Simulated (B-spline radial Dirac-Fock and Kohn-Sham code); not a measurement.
# Satellites and hypersatellites of the K lines of Cm⁶⁺

System: curium as Cm⁶⁺ in the configuration [Rn] 5f4.

Model: relaxed Dirac-Fock hole states (ΔSCF) with Breit and QED corrections and a finite nucleus. Program: a radial B-spline solver. Each two-hole energy is an average over J within one jj subconfiguration, not an observable level; in light atoms, where LS coupling holds, the j-resolved values are not observed lines, and for a K spectator the Kα1 hypersatellite is nearly forbidden. Correlation and solid-state effects are left out.

Lines without a spectator: Kα2 (K-L2) 104576.3 eV, Kα1 (K-L3) 109258.4 eV, Kβ3 (K-M2) 122280.3 eV, Kβ1 (K-M3) 123380.2 eV. Shifts in eV with one spectator hole (a dash: not computed, or left out as unreliable):

```tsv
spectator hole	Kα2	Kα1	Kβ3	Kβ1
K (1s)	+1515.4	+1726.2	+1992.2	+2043.2
L2 (2p1/2)	+219.6	+325.3	–	+547.7
L3 (2p3/2)	+114.5	+144.7	+322.9	–
M2 (3p1/2)	–	+56.9	+93.8	+113.0
M3 (3p3/2)	+19.84	–	+61.9	+66.2
M4 (3d3/2)	+5.33	+3.38	–	–
M5 (3d5/2)	-1.18	+4.97	–	–
```
